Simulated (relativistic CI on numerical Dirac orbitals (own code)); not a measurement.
## Energy levels of Fm83+

Method of calculation: Dirac-Coulomb-Breit CI, orbitals from a KLI potential per configuration, QED by a radiative potential, unscaled Slater integrals (own radial code, finite nucleus).

CI space (outside the closed core [Ne]): 3s2 3p5, 3s2 3p4 3d, 3s 3p6, 3s 3p5 3d, 3s 3p4 3d2, 3p6 3d, 3s2 3p3 3d 4p, 3s2 3p4 4s, 3s 3p4 3d 4s, 3s2 3p4 4p, 3p6 4s, 3s2 3p4 4d, 3s2 3p3 3d 4s, 3s2 3p2 3d2 4s, 3s 3p3 3d2 4s, 3s2 3p2 3d 4s2, 3s2 3p2 3d 4s 4p, 3s2 3p2 3d 4s 4d. Double excitations out of closed p, d and f shells are left out; levels of such configurations are missing from the list, as are those of other unlisted configurations, and high levels can miss mixing partners.

The lowest level is 3s2 3p5 2P°_3/2, with 100 % of that term; Hund's rules for 3s2 3p5 give 2P° with J = 3/2, in agreement.

```csv
No.,Configuration,Term,J,E (Ry),%,Next component (%),jj configuration (%)
1,3s2 3p5,2P°,3/2,0.000,100,,3p3/2^3 (100)
2,3p4(1D) 3d,2D,3/2,25.383,34,33 4D,3p3/2^2 3d3/2 (100)
3,3p4(3P) 3d,4D,5/2,26.139,32,28 2F,3p3/2^2 3d3/2 (99)
4,3p4(3P) 3d,4P,1/2,26.235,53,24 2P,3p3/2^2 3d3/2 (100)
5,3p4(3P) 3d,2F,7/2,26.269,38,30 2G,3p3/2^2 3d3/2 (100)
6,3p4(1S) 3d,2D,3/2,28.666,66,18 4F,3p3/2^2 3d3/2 (100)
7,3p4(1D) 3d,2F,7/2,48.834,49,41 4D,3p3/2^2 3d5/2 (100)
8,3p4(3P) 3d,4F,9/2,49.004,67,33 2G,3p3/2^2 3d5/2 (100)
9,3p4(3P) 3d,2P,1/2,50.090,64,21 2S,3p3/2^2 3d5/2 (100)
10,3p4(1S) 3d,2D,5/2,52.280,55,22 4P,3p3/2^2 3d5/2 (100)
11,3p4(3P) 3d,2P,3/2,53.095,45,33 2D,3p3/2^2 3d5/2 (100)
12,3p4(3P) 3d,2D,5/2,53.582,65,19 4D,3p3/2^2 3d5/2 (99)
13,3s2 3p5,2P°,1/2,115.729,100,,3p1/2 3p3/2^4 (100)
14,3s 3p6,2S,1/2,138.196,58,13 3s2 3p4 3d 4D,3s (58)
15,3p4(3P) 3d,4D,1/2,140.024,68,13 3s 3p6 2S,3p1/2 3p3/2^3 3d3/2 (85)
16,3p4(3P) 3d,4F,3/2,140.907,37,30 4D,3p1/2 3p3/2^3 3d3/2 (99)
17,3p4(3P) 3d,4F,5/2,141.569,51,37 2F,3p1/2 3p3/2^3 3d3/2 (100)
18,3p4(1D) 3d,2G,7/2,141.624,60,25 2F,3p1/2 3p3/2^3 3d3/2 (100)
19,3p4(3P) 3d,2D,5/2,145.305,41,32 2F,3p1/2 3p3/2^3 3d3/2 (99)
20,3p4(1D) 3d,2P,3/2,145.759,34,33 2D,3p1/2 3p3/2^3 3d3/2 (99)
21,3p4(1D) 3d,2P,1/2,147.198,31,26 3s 3p6 2S,3p1/2 3p3/2^3 3d3/2 (73)
22,3p4(3P) 3d,4D,7/2,163.672,47,37 4F,3p1/2 3p3/2^3 3d5/2 (100)
23,3s 3p5 3d,4P°,1/2,164.362,87,10 4D°,3s 3p3/2^3 3d3/2 (100)
24,3p4(3P) 3d,2P,3/2,164.685,50,21 4P,3p1/2 3p3/2^3 3d5/2 (100)
25,3p4(1D) 3d,2G,9/2,164.986,67,33 4F,3p1/2 3p3/2^3 3d5/2 (100)
26,3p4(3P) 3d,2F,5/2,165.112,46,17 4P,3p1/2 3p3/2^3 3d5/2 (100)
27,3s 3p5 3d,4P°,3/2,165.580,46,40 4D°,3s 3p3/2^3 3d3/2 (99)
28,3p4(1D) 3d,2D,5/2,165.787,50,33 4P,3p1/2 3p3/2^3 3d5/2 (100)
29,3s 3p5 3d,4D°,5/2,166.197,40,28 4F°,3s 3p3/2^3 3d3/2 (100)
30,3s 3p5 3d,2F°,7/2,166.201,49,44 4F°,3s 3p3/2^3 3d3/2 (100)
31,3p4(1D) 3d,2F,7/2,166.627,73,16 4F,3p1/2 3p3/2^3 3d5/2 (100)
32,3p4(3P) 3d,2D,3/2,169.421,62,20 2P,3p1/2 3p3/2^3 3d5/2 (99)
33,3s 3p5 3d,2P°,1/2,169.807,70,29 4D°,3s 3p3/2^3 3d3/2 (100)
34,3s 3p5 3d,2F°,5/2,169.912,63,17 2D°,3s 3p3/2^3 3d3/2 (100)
35,3p4(3P) 3d,2P,1/2,170.056,59,36 2S,3p1/2 3p3/2^3 3d5/2 (98)
36,3s 3p5 3d,2D°,3/2,170.316,56,16 4F°,3s 3p3/2^3 3d3/2 (99)
37,3s 3p5 3d,4F°,9/2,187.944,100,,3s 3p3/2^3 3d5/2 (100)
38,3s 3p4(3P)<4P> 3d2(3F),6D,1/2,189.170,43,33 4P,3s 3p3/2^2 3d3/2^2 (99)
39,3s 3p5 3d,2D°,5/2,189.680,46,38 4P°,3s 3p3/2^3 3d5/2 (100)
40,3s 3p4(3P)<4P> 3d2(3F),6D,3/2,189.983,30,20 4D,3s 3p3/2^2 3d3/2^2 (99)
41,3s 3p5 3d,4D°,7/2,190.105,60,32 2F°,3s 3p3/2^3 3d5/2 (100)
42,3s 3p4(1D)<2D> 3d2(3F),4F,5/2,190.334,20,19 6F,3s 3p3/2^2 3d3/2^2 (99)
43,3s 3p4(3P)<4P> 3d2(3F),4F,7/2,190.446,21,16 4G,3s 3p3/2^2 3d3/2^2 (99)
44,3s 3p4(3P)<4P> 3d2(1D),4F,9/2,191.292,23,23 2G,3s 3p3/2^2 3d3/2^2 (99)
45,3s 3p5 3d,2D°,3/2,191.344,50,33 2P°,3s 3p3/2^3 3d5/2 (99)
```

Energies count from the lowest computed level; ° marks odd parity. Percentages are summed over parent terms; the parents shown are those of the largest component, closed shells are left out there, and <> holds an intermediate term. Filled j subshells are mostly left out of the jj labels.

The mean weight of the leading LS term, summed over parents, in these 45 levels is 53 %, and that of the leading jj configuration (from the same eigenvectors) 98 %, so jj coupling describes them better and the LS labels are nominal.

At this charge energies of transitions that change n are usually good to better than 1 %, and those within a shell (Δn = 0) to a few per cent.

LS names give the leading component of a level, which can be under half, so a name can repeat, a term be missing and a line seem to break the LS rules.

The calculation behind this took 0.87 s (wall time) on one thread of Intel Xeon 6975P-C (Granite Rapids). The host was shared with other jobs.
